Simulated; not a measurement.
Total energies of OsCO tetrapyrazinoporphyrazine (C25H8N16OOs) from the program at PBE-D4/def2-SVP, gas phase (1 Eh = 27.2114 eV = 2625.5 kJ/mol). The reference geometry is relaxed at r2SCAN-D4/def2-SVP.

```csv
state,geometry,energy (Eh)
charge 0 singlet,reference,-1996.22684
charge 1 doublet,reference,-1995.95960
charge -1 doublet,reference,-1996.32267
charge 0 triplet,relaxed at r2SCAN-D4/def2-SVP,-1996.17743
free C atom (triplet),–,-37.75124
free N atom (quartet),–,-54.46658
free H atom (doublet),–,-0.49863
free Os atom (quintet),–,-90.58613
free O atom (triplet),–,-74.91467
```

In the def2 sets Os takes a core potential; there is no spin–orbit coupling. Single mean-field runs in def2-SVP are fitted with def2-universal-jkfit.

**Question.** Work out the vertical ionisation energy to the doublet.

**Answer.** E(charge 1 doublet) − E(charge 0 singlet) = -1995.95960 − (-1996.22684) = 0.26724 Eh = 7.27 eV. For comparison, −ε of the highest occupied level is 5.60 eV at this level, 1.67 eV less.

**Question.** Work out the vertical electron affinity, to the doublet.

**Answer.** E(charge 0 singlet) − E(charge -1 doublet) = -1996.22684 − (-1996.32267) = 0.09583 Eh = 2.61 eV. The basis lacks diffuse functions, which makes affinities too small.

**Question.** Give the fundamental gap IE − EA, the Mulliken electronegativity (IE + EA)/2 and the hardness (IE − EA)/2.

**Answer.** From the values in Eh: IE − EA = 0.26724 − 0.09583 = 0.17141 Eh = 4.66 eV; (IE + EA)/2 = 4.94 eV; (IE − EA)/2 = 2.33 eV. The HOMO–LUMO gap of the same run is 1.51 eV, 3.15 eV smaller than the fundamental gap.

**Question.** Which of the charge 0 states is lowest, and how far above it are the others?

**Answer.** The singlet. triplet: -1996.17743 − (-1996.22684) = 0.04941 Eh = 129.7 kJ/mol. A quintet, which d6 allows, wasn't run and may lie lower.

**Question.** What is the binding energy per atom against free atoms?

**Answer.** Atoms: 25 × (-37.75124) + 16 × (-54.46658) + 8 × (-0.49863) + 1 × (-90.58613) + 1 × (-74.91467) = -1984.73612 Eh. Binding: -1984.73612 − (-1996.22684) = 11.49072 Eh = 312.68 eV, or 6.13 eV for each of 51 atoms (no zero-point energy, no counterpoise term).

At PBE-D4/def2-SVP the gap within one spin of the charge 1 doublet nearly closes, so an electron or hole may be smeared out by delocalisation error. At PBE-D4/def2-SVP the gap within one spin of the charge -1 doublet nearly closes, so an electron or hole may be smeared out by delocalisation error.

Timing: 4 timed runs behind this (PBE-D4/def2-SVP single point; inputs of 51 atoms) needed 6.5 to 11 s of wall time each, on one NVIDIA H100 GPU, with 2 threads of AMD EPYC 7R13. Launch command: `dft run in.yaml --threads 2 --pin off --events-out ev --progress --plain --max-ram 20480MiB --backend cuda --devices 0, --max-vram 18GiB`. The hosts and some GPUs were shared, so the times are rough. The program was a development build.
